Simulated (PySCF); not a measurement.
HS, charge -1, singlet, geometry from GFN2-xTB (a state made from the parent by changing its charge), with bond 2-1 at 1.4 times its length; CASSCF(4,3)/cc-pVDZ (PySCF).

Input for PySCF:
```python
from pyscf import gto, scf, mcscf
import numpy

mol = gto.M(
    atom='''
S    -0.000000   -0.000000   -0.078642
H     0.000000    0.000000    1.793029
''',
    basis='cc-pvdz',
    charge=-1,
    spin=0,
    verbose=4,
)

mf = scf.RHF(mol)
mf.kernel()
mc = mcscf.CASSCF(mf, 3, 4)
mc.fix_spin_(ss=0.0)
mc = mc.newton()
mc.kernel()
occ = numpy.linalg.eigvalsh(mc.fcisolver.make_rdm1(mc.ci, mc.ncas, mc.nelecas))[::-1]
ss = mc.fcisolver.spin_square(mc.ci, mc.ncas, mc.nelecas)[0]
print('natural occupations', occ.round(4), ' <S^2>', round(ss, 4))
```

Task: Predict the main parts of the log of this PySCF run.

Result: 
```
PySCF version 2.14.0

[INPUT] verbose = 4
[INPUT] num. atoms = 2
[INPUT] num. electrons = 18
[INPUT] charge = -1
[INPUT] spin (= nelec alpha-beta = 2S) = 0
[INPUT] symmetry False subgroup None
[INPUT] Mole.unit = angstrom
[INPUT] Symbol           X                Y                Z      unit          X                Y                Z       unit  Magmom
[INPUT]  1 S      0.000000000000   0.000000000000  -0.078642000000 AA    0.000000000000   0.000000000000  -0.148611841888 Bohr   0.0
[INPUT]  2 H      0.000000000000   0.000000000000   1.793029000000 AA    0.000000000000   0.000000000000   3.388333743403 Bohr   0.0

nuclear repulsion = 4.52367717121225
number of shells = 8
number of NR pGTOs = 48
number of NR cGTOs = 23
basis = cc-pvdz
ecp = {}

******** <class 'pyscf.scf.hf.RHF'> ********
method = RHF
initial guess = minao
damping factor = 0
level_shift factor = 0
DIIS = <class 'pyscf.scf.diis.CDIIS'>
diis_start_cycle = 1
diis_space = 8
diis_damp = 0
SCF conv_tol = 1e-09
SCF conv_tol_grad = None
SCF max_cycles = 50
direct_scf = True
direct_scf_tol = 1e-13
Set gradient conv threshold to 3.16228e-05
Initial guess from minao.
init E= -397.601063248395
  HOMO = -0.286807953233451  LUMO = -0.0327254536774737  gap/eV = 6.91394
cycle= 1 E= -397.969391030866  delta_E= -0.368  |g|=  0.4  |ddm|= 0.949
  HOMO = 0.0243550043195364  LUMO = 0.321473267148574  gap/eV = 8.08500
cycle= 2 E= -398.036531484637  delta_E= -0.0671  |g|= 0.203  |ddm|= 0.775
  HOMO = -0.0661935060993363  LUMO = 0.310105781930917  gap/eV = 10.23963
cycle= 3 E= -398.049468942532  delta_E= -0.0129  |g|= 0.0321  |ddm|= 0.243
  HOMO = -0.0782870313001978  LUMO = 0.319887249155863  gap/eV = 10.83487
cycle= 4 E= -398.050249102808  delta_E= -0.00078  |g|= 0.00605  |ddm|= 0.0693
  HOMO = -0.0792515424317186  LUMO = 0.320420634524048  gap/eV = 10.87563
cycle= 5 E= -398.050284462088  delta_E= -3.54e-05  |g|= 0.000916  |ddm|= 0.0169
  HOMO = -0.079488979901892  LUMO = 0.32011442324034  gap/eV = 10.87376
cycle= 6 E= -398.050285083603  delta_E= -6.22e-07  |g|= 0.000314  |ddm|= 0.00177
  HOMO = -0.0795431147974757  LUMO = 0.320141055646735  gap/eV = 10.87596
cycle= 7 E= -398.050285141784  delta_E= -5.82e-08  |g|= 1.93e-05  |ddm|= 0.000591
  HOMO = -0.079543199296256  LUMO = 0.320147256133595  gap/eV = 10.87613
cycle= 8 E= -398.050285141988  delta_E= -2.04e-10  |g|= 3.11e-06  |ddm|= 2.69e-05
  HOMO = -0.0795430159807806  LUMO = 0.32014677692617  gap/eV = 10.87611
Extra cycle  E= -398.050285141993  delta_E= -5.06e-12  |g|= 1.02e-06  |ddm|= 3.74e-06
converged SCF energy = -398.050285141993

******** <class 'pyscf.mcscf.newton_casscf.CASSCF'> ********
CAS (2e+2e, 3o), ncore = 7, nvir = 13
max_cycle_macro = 50
max_cycle_micro = 10
conv_tol = 1e-07
conv_tol_grad = None
orbital rotation max_stepsize = 0.03
augmented hessian ah_max_cycle = 30
augmented hessian ah_conv_tol = 1e-12
augmented hessian ah_linear dependence = 1e-14
augmented hessian ah_level shift = 1e-08
augmented hessian ah_start_tol = 500
augmented hessian ah_start_cycle = 3
augmented hessian ah_grad_trust_region = 3
kf_trust_region = 3
kf_interval = 5
natorb = False
canonicalization = True
internal_rotation = False
******** <class 'pyscf.fci.addons.SpinPenaltyFCISolver'> ********
max. cycles = 50
conv_tol = 1e-08
davidson only = True
linear dependence = 1e-12
level shift = 0.001
max iter space = 12
nroots = 1
pspace_size = 400
spin = None

WARN: SO-CASSCF (Second order CASSCF) is an experimental feature. Its performance is bad for large systems.

CASCI E = -398.05174569893  dE = -398.05175  S^2 = 0.0000000
Set conv_tol_grad to 0.000316228
macro 1 (24 JK  19 micro), CASSCF E = -398.052979297392  dE = -0.001234  |grad|=0.00972  S^2 = 0.0000000
macro 2 (17 JK  11 micro), CASSCF E = -398.053011928281  dE = -3.263e-05  |grad|=0.000102  S^2 = 0.0000000
macro 3 (5 JK  2 micro), CASSCF E = -398.053011943713  dE = -1.543e-08  |grad|=5.68e-05  S^2 = 0.0000000
newton CASSCF converged in 3 macro (8 KF 38 Hx) steps
CASSCF canonicalization
Density matrix diagonal elements [1.99360594 1.99360625 0.01278781]
CASSCF energy = -398.053011943713
CASCI E = -398.053011943713  E(CI) = -2.77819086587027  S^2 = 0.0000000
natural occupations [1.9936 1.9936 0.0128]  <S^2> 0.0
```
